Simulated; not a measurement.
All-electron atom: the titanium ion Ti4+ in [Ne] 3s2 3p4 4p2 (not the ground configuration).

Method: scalar-relativistic Kohn-Sham, r2SCAN, spin-polarised, spherical densities, finite nucleus; open shells are filled with parallel spins first; meta-GGA in the generalised Kohn-Sham scheme; Fermi nuclear charge, rms radius 3.5921 fm; computed with a radial shooting solver on a logarithmic mesh with Libxc functionals.

Energy parts (eV):
part                      energy
total                 -23014.702
kinetic                23214.837
electron-nucleus      -53395.725
Hartree                 8245.889
exchange-correlation   -1079.703

Orbitals (lengths in bohr, moments of r in powers of bohr; r(max) is where P^2 peaks; r(90%) holds 90 % of the orbital's charge):
orbital  occ.  eigenvalue (eV)   r(max)  r(90%)
1s up       1        -4973.305  0.04556   0.124
1s down     1        -4971.770  0.04556   0.124
2s up       1        -627.0526   0.2682   0.502
2s down     1        -626.3658   0.2684   0.501
2p up       3        -532.5257   0.2192   0.474
2p down     3        -530.9907   0.2197   0.474
3s up       1        -136.9446   0.8388    1.38
3s down     1        -131.3933   0.8439    1.40
3p up       3        -110.6035   0.8550    1.46
3p down     1        -105.1398   0.8608    1.48
4p up       2         -38.3835    2.271    3.44

The highest occupied level is 4p up at -38.384 eV. The electron density at the nucleus is 8547 e/bohr^3 (large components only).

Timing: the calculation behind this took 0.17 s (wall time) on one thread of Arm Neoverse N1. The host was shared, so the time is rough.
